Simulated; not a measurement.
Reactions of CH4Cl2GeOS (`C[O][Ge]([SH])([Cl])[Cl]`).

Computed with an electronic-structure code on PBE0-D4/def2-TZVP structures; ΔE is electronic, products minus reactants. CCSD(T)/CBS adds triple-zeta CCSD(T) − MP2 to the extrapolated MP2 energy (def2 sets, frozen cores). Functionals use def2-TZVPP. def2 core potentials past Kr. For Ge, In, Mg outer-core shells are correlated without core-valence functions, which leaves a few kJ/mol of doubt a bond. Scalar relativity is left out up to krypton. One conformer a species, not always the lowest.

```tsv
reaction	CCSD(T)/CBS(def2) (kJ/mol)
`C[O][Ge]([SH])([Cl])[Cl]` + `[SiH3][O][Mg][SH]` → `[SH][Ge]([SH])([Cl])[Cl]` + `C[O][Mg][O][SiH3]`	8
`C[O][Ge]([SH])([Cl])[Cl]` + `F[SiH2]CS` → `[F][Ge]([SH])([Cl])[Cl]` + `CO[SiH2]CS`	26
`C[O][Ge]([SH])([Cl])[Cl]` + `[AlH2][S][SiH3]` → `[SH][GeH]([Cl])[Cl]` + `C[O][AlH][S][SiH3]`	-91
`C[O][Ge]([SH])([Cl])[Cl]` + `O[Si@H](Cl)[Si@H](F)Cl` → `C[O][Ge]([F])([SH])[Cl]` + `O[SiH](Cl)[SiH](Cl)Cl`	?
`C[O][Ge]([SH])([Cl])[Cl]` + `[CH3][In]([F])[Cl]` → `[SH][Ge]([Cl])([Cl])[Cl]` + `C[O][In]([CH3])[F]`	64
```

Question: Fill in the missing values. (An estimate is asked.)

Answer: Computed: `C[O][Ge]([SH])([Cl])[Cl]` + `O[Si@H](Cl)[Si@H](F)Cl` → `C[O][Ge]([F])([SH])[Cl]` + `O[SiH](Cl)[SiH](Cl)Cl`: +42.3 kJ/mol.

Largest T1 diagnostic: 0.016, for `C[O][In]([CH3])[F]`.

Wall-clock times of runs on species here: CCSD(T)/def2-TZVPP single point (16 runs), 6.5 s to 5.6 min each. They ran on 2 to 4 threads of various AMD EPYC, Arm Neoverse and Intel Xeon processors (where recorded), plus one NVIDIA H100 GPU for 4 of the runs. Some shared hosts and GPUs; development build.
